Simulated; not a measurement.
Reactions of `F[SiH](Cl)[SiH2]Cl`.

Computed with an electronic-structure code on PBE0-D4/def2-TZVP structures; ΔE is electronic, products minus reactants. CCSD(T)/CBS adds triple-zeta CCSD(T) − MP2 to the extrapolated MP2 energy (def2 sets, frozen cores). This one scheme is used for every species, atoms too. For atomizations the MP2-based limit and the directly extrapolated one differ by several kJ/mol either way, and by 10 to 25 for some Ge, Se and Sn compounds, so smaller differences from it don't rank the levels. Functionals use def2-TZVPP. Open shells (•) are unrestricted, without spin–orbit coupling. Spin–orbit coupling would lower the free atoms: a little for Cl, F, Si. For Se outer-core shells are correlated without core-valence functions, so the limit isn't a true one: a few kJ/mol of doubt a bond, and 10 to 20 or more in all where bonds break to atoms. Scalar relativity is left out up to krypton. Each species was taken in one conformer, which may not be the lowest.

```
                                                        reaction  MP2/CBS(def2) (kJ/mol)  PBE-D4 (kJ/mol)  PBE0-D4 (kJ/mol)  HF/CBS(def2) (kJ/mol)  CCSD(T)/CBS(def2) (kJ/mol)
        `F[SiH](Cl)[SiH2]Cl` + HCl → `Cl[SiH2][SiH](Cl)Cl` + H–F                      26               29                28                     54                          33
      `F[SiH](Cl)[SiH2]Cl` + CH₃SH → `CS[SiH](F)Cl` + `[SiH3]Cl`                     -89              -68               -71                    -78                         -79
                `F[SiH](Cl)[SiH2]Cl` → 2 Cl• + F• + 3 H• + 2 Si•                    2674             2605              2578                   1979                        2613
                  `F[SiH](Cl)[SiH2]Cl` → `F[SiH2]Cl` + `[SiH]Cl`                     196              193               202                    163                         184
    `F[SiH](Cl)[SiH2]Cl` + SiH₄ → `F[SiH]([SiH3])[SiH2]Cl` + HCl                     115               91                96                    125                         105
         `F[SiH](Cl)[SiH2]Cl` + NH₃ → `N[SiH](F)Cl` + `[SiH3]Cl`                     -91              -64               -72                   -106                         -85
                  `F[SiH](Cl)[SiH2]Cl` → F• + `Cl[SiH][SiH2]Cl`•                     674              623               606                    477                         640
         `F[SiH](Cl)[SiH2]Cl` + Cl• → `F[SiH](Cl)[SiH]Cl`• + HCl                     -69              -85               -72                    -13                         -59
`F[SiH](Cl)[SiH2]Cl` + `C[SeH]` → `C[Se][SiH](F)Cl` + `[SiH3]Cl`                     -89              -65               -69                    -75                         -78
  `F[SiH](Cl)[SiH2]Cl` + `N=CO` → `O/C=N/[SiH2]Cl` + `F[SiH2]Cl`                     -87              -58               -65                    -94                         -77
```

Largest T1 diagnostic: 0.014, for `N=CO`.

Wall times of runs on species here (2 to 11 atoms): PBE-D4/def2-TZVPP single point (19 runs), 0.2 to 4.8 s each; PBE0-D4/def2-TZVPP single point (19 runs), 0.15 to 7 s each; PBE0-D4/def2-TZVP relaxation (19 runs), 0.65 to 99 s each; CCSD(T)/def2-TZVPP single point (19 runs), 0.25 s to 7.1 min each; PBE0-D4/def2-TZVP vibrational analysis (16 runs), 1.2 s to 5.1 min each. They ran on 2 to 4 threads of various AMD EPYC, Arm Neoverse and Intel Xeon processors (where recorded). Some hosts were shared, so the times are rough. The program was a development build.
